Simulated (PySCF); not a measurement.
An unknown is described by computed data only.

Elements present: C, Cl, Ge, H and O. Monoisotopic mass: 183.9346 u.

* XPS: Cl2p3/2 206.2, C1s 292.1, C1s 292.3 (×2), O1s 537.7 (×2), Cl1s 2828.8 eV [ΔSCF SCAN, pcX-2 on the ionised atom, pcseg-1 elsewhere, spin-free X2C, 2p3/2 from a spin–orbit splitting computed afterwards within the 2p shell]
* Polarisability: 84.6 au [B3LYP/def2-SVPD]
* UV, first state: lowest singlet excitation: 6.36 eV (195 nm, f = 0.022) [TDDFT B3LYP/def2-SVPD]
* Rotational structure: rotational constants A, B, C: 4.578, 0.833, 0.787 GHz [PBE0-D3(BJ)/def2-SVP]
* Triplet: lowest triplet excitation (Tamm–Dancoff): 5.86 eV [TDA B3LYP/def2-SVPD]
* 13C NMR: chemical shifts (computed TMS as zero) by class: 68.8 (2 C), 34.3 (1 C) ppm [GIAO PBE0/pcSseg-1]
* NMR, other nuclei: isotropic shieldings of nuclei other than C and H, by class: 286 (2 O), 929 (1 Cl), 1223 (1 Ge) ppm [GIAO PBE0/pcSseg-1]

Gas-phase values; electronic properties from PySCF, density fitting. Levels stand in brackets. One conformer (not necessarily the lowest) at the PBE0-D3(BJ)/def2-SVP geometry, without solvent, vibrations or thermal averaging. Relativistic effects, spin–orbit coupling among them, are left out (core-ionisation runs apart) although an element past zinc is present. NMR classes are plain means over equivalent atoms (diastereotopic ones count apart unless rotation or inversion swaps them), as if these changed places fast.

Q: Which formula fits the mass and the elements?

A: C3H7ClGeO2 (calculated 183.9346). No other formula that holds each of these elements comes within 0.0003 u with a fitting electron parity and a possible valence count.

Q: Give a SMILES that accounts for the data.

A: Numbering: `[Cl:1][CH2:2][GeH:3]1[O:4][CH2:5][CH2:6][O:7]1`. 3 carbons fall into 2 classes; from least to most shielded: ring sp3 carbon bound to oxygen [C5/C6] (68.8 ppm, 2 C), sp3 C–Cl carbon [C2] (34.3 ppm). The other shieldings belong to: 286 ppm, oxygen bonded to C and Ge [O4/O7]; 929 ppm, alkyl chlorine [Cl1]; 1223 ppm, germanium bonded to C, 2 O and H [Ge3]. The core levels belong to: Cl2p3/2 206.2 eV, alkyl chlorine [Cl1]; C1s 292.1 eV, sp3 C–Cl carbon [C2]; C1s 292.3 eV, sp3 carbon bound to oxygen [C5/C6]; O1s 537.7 eV, oxygen bonded to C and Ge [O4/O7]; Cl1s 2828.8 eV, alkyl chlorine [Cl1]. One atom of each topological class was ionised and stands for its class. No core level of Ge was computed. The optimised geometry has point group C1 and is an asymmetric top. Structure: `Cl[CH2][GeH]1[O]CC[O]1`. The assignments are read from this structure; whether some other isomer fits the data as well wasn't checked. NMR values of atoms bound to Ge lack the spin–orbit term that these neighbours bring.

Time and hardware: 4 timed runs behind this (inputs of 14 atoms) took 22 s to 2 min of wall time each, on one thread of AMD EPYC 9R45. Of these: PBE0/pcSseg-1 NMR shielding, 23 s; PBE0-D3(BJ)/def2-SVP geometry optimisation, 60 s; TDDFT B3LYP/def2-SVPD, 2 min. The times give a sense of scale, and aren't a controlled comparison. The hosts were shared, so the times are rough.
